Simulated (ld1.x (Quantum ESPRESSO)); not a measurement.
PBE ultrasoft dataset for dysprosium, scalar-relativistic all-electron reference.

Input for ld1.x (Quantum ESPRESSO) 7.5:

```
&input
   title='Dy', zed=66., rel=1, dft='PBE', iswitch=3,
   config='[Xe] 4f10 5d0 6s1 6p1',
   nld=4, rlderiv=4.60, eminld=-6.0, emaxld=5.0, deld=0.02
 /
 &inputp
   pseudotype=3, tm=.true., lloc=-2, rcloc=3.60,
   nlcc=.true.,
   which_augfun='PSQ', rmatch_augfun=0.35,
   file_pseudopw='Dy.UPF', file_wfcaegen='ae.wfc', file_wfcncgen='nc.wfc', file_beta='beta', file_chi='chi', file_wfcusgen='us.wfc'
 /
8
5S  1  0   2.00   0.00  0.35  0.50  0.0
6S  2  0   1.00   0.00  0.35  0.50  0.0
5P  2  1   6.00   0.00  2.15  2.50  0.0
6P  3  1   1.00   0.00  2.15  2.50  0.0
5D  3  2   0.00   0.00  3.20  4.25  0.0
5D  3  2   0.00   0.65  3.20  4.25  0.0
4F  4  3  10.00   0.00  1.20  1.35  0.0
4F  4  3   0.00   3.15  1.20  1.35  0.0
 &test
   configts(1)='4f10 5s2 5p6 5d0 6s1 6p1'
 /
```

Command:

```bash
ld1.x < Dy.in > Dy.out
```

Resulting log (shortened: banner, matrices, multipoles, cross overlaps and the repeated all-electron block are left out):

```
[... start of the log left out ...]
     s(4F/4F) =  1.000000  <r> =   0.8776  <r2> =    1.0728  r(max) =   0.5408
     s(5D/5D) =  1.000000  <r> =   3.1854  <r2> =   12.8712  r(max) =   2.0603
     s(6S/6S) =  1.000000  <r> =   4.0182  <r2> =   18.3750  r(max) =   3.3968
     s(6P/6P) =  1.000000  <r> =   5.6332  <r2> =   36.3830  r(max) =   4.7013

     ------------------------ End of All-electron run ------------------------

     --------------------- Generating US pseudopotential ---------------------

      Generating local potential from pseudized AE potential:
      Matching radius rcloc =   3.6000
      Enforcing V''(0)=0 (lloc=-2)

      Local pseudo, rcloc= 3.616 Estimated cut-off energy=     2.30 Ry

      Computing core charge for nlcc:

       r > 0.75 : true rho core
       r < 0.75 : rho core = a sin(br)/r    a=  53.90  b=   3.49

      Integrated core pseudo-charge :  15.86
      Wfc-us  5S rcutus= 0.502  Estimated cut-off energy=   217.20 Ry
      Wfc-us  6S rcutus= 0.502  Estimated cut-off energy=   223.19 Ry
      Wfc-us  5P rcutus= 2.485  Estimated cut-off energy=    13.84 Ry
      Wfc-us  6P rcutus= 2.485  Estimated cut-off energy=    25.65 Ry
      Wfc-us  5D rcutus= 4.201  Estimated cut-off energy=     6.56 Ry
      Wfc-us  5D rcutus= 4.201  Estimated cut-off energy=     5.87 Ry
      Wfc-us  4F rcutus= 1.364  Estimated cut-off energy=    85.38 Ry
      Wfc-us  4F rcutus= 1.364  Estimated cut-off energy=    72.93 Ry

 %%%%%%%%%%%%%%%%%%%%%%%%%%%%%%%%%%%%%%%%%%%%%%%%%%%%%%%%%%%%%%%%%%%%%%%%%%%%%%
     Error in routine find_q (1):
     too many iterations
 %%%%%%%%%%%%%%%%%%%%%%%%%%%%%%%%%%%%%%%%%%%%%%%%%%%%%%%%%%%%%%%%%%%%%%%%%%%%%%

     stopping ...
```

The run stopped because no Bessel wave vectors were found that match the logarithmic derivative at the chosen radius.

The run took about 0.64 s on one core of a shared server CPU.
